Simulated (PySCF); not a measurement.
**Match the barriers**

Saddle point of CH5BFN, singlet (CH₅BFN ([CH3][B]([NH2])[F]) → CH₂BF ([CH2][B][F]) + NH₃ (still joined by a long B–N bond); bonds formed: N2–H4; bonds broken: C3–H4; bonds weakened to dative contacts: B1–N2), PBE0-D4/def2-TZVP structure:

```csv
atom,x (Å),y (Å),z (Å)
B1,-0.2199,0.3934,0.5338
N2,1.1935,0.0553,-0.0247
C3,-1.1939,-0.1999,-0.3765
H4,0.2548,-0.7716,-0.3319
F5,-0.2939,0.7918,1.8058
H6,1.6267,0.6713,-0.6992
H7,1.8683,-0.2914,0.6425
H8,-1.0165,-0.2297,-1.4504
H9,-2.2192,-0.4192,-0.0993
```

Program: PySCF 2.14 with density fitting (its default auxiliary sets; JK sets also for MP2 and CCSD(T)). Basis: def2-TZVPP, with def2-QZVPP for the basis limit. Cores are frozen in the correlated methods. Extrapolation: Hartree–Fock as exp(−7.88 √X), correlation as X^−2.97. Four methods, as single points on the PBE0-D4 structures, gave these electronic barriers from the start structure: 3.017, 3.412, 3.576, 4.203 eV.

Task: The methods were, in alphabetical order, CCSD(T), HF, PBE0-D4, SPW92. Which gave which? (Judge from chemistry; the calculation decides.)

Result: The calculation gives: SPW92 3.017; PBE0-D4 3.412; CCSD(T) 3.576; HF 4.203 eV. For comparison, CCSD(T) at an estimated basis limit (MP2 extrapolated from triple and quadruple zeta, plus CCSD(T) − MP2 in triple zeta) gives 3.551 eV.

No T1 diagnostic of these runs exceeds 0.013.

Labels in which every atom is bracketed show which atoms are joined, not bond orders.

For scale, one of the runs: CCSD(T)/def2-TZVPP, 194 basis functions, launched by `OMP_NUM_THREADS=4 python run.py`. The run took 4.1 min on 4 CPU threads of a Oxide Virtual Turin-like (shared host), with 2.5 GiB of host memory at its peak.
